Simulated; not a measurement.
Cr2+, configuration [Ar] 3d4 (the NIST ground configuration).

Calculated with a radial shooting solver on a logarithmic mesh with Libxc functionals: scalar-relativistic Kohn-Sham, BLYP, spin-unpolarised, spherical densities, point nucleus.

Energy parts (eV):
| part | energy |
|---|---|
| total | -28571.316 |
| kinetic | 28863.004 |
| electron-nucleus | -67712.499 |
| Hartree | 11594.619 |
| exchange-correlation | -1316.439 |

Orbitals (lengths in bohr, moments of r in powers of bohr; r(max) is where P^2 peaks):
| orbital | occ. | eigenvalue (eV) | <r> | r(max) | <r^4> |
|---|---|---|---|---|---|
| 1s | 2 | -5904.540 | 0.06355 | 0.04160 | 0.00007588 |
| 2s | 2 | -688.7725 | 0.2932 | 0.2435 | 0.01809 |
| 2p | 6 | -582.5185 | 0.2599 | 0.1976 | 0.01415 |
| 3s | 2 | -94.9828 | 0.8974 | 0.7751 | 1.403 |
| 3p | 6 | -66.3670 | 0.9560 | 0.7950 | 2.035 |
| 3d | 4 | -22.8732 | 1.233 | 0.8167 | 9.372 |

The highest occupied level is 3d at -22.873 eV. For comparison, the ionisation energy in NIST's Atomic Spectra Database is 30.96 eV (measured). In exact Kohn-Sham theory the highest level is minus the ionisation energy, but local and semilocal functionals leave it too shallow, through self-interaction and a potential that decays too fast; potentials with the right tail come closer. Summed over all electrons, <r^2> = 16.89 bohr^2, which gives a Langevin (diamagnetic) susceptibility term of -13.4 x 10^-6 cm^3/mol. The density falls to 0.001 e/bohr^3 at r = 3.15 bohr.

Beside tabulated values, note that spin-unpolarised runs miss the spin-polarisation part of the exchange energy of open shells.

Run time: the calculation behind this took 0.15 s on one thread (processor not recorded).
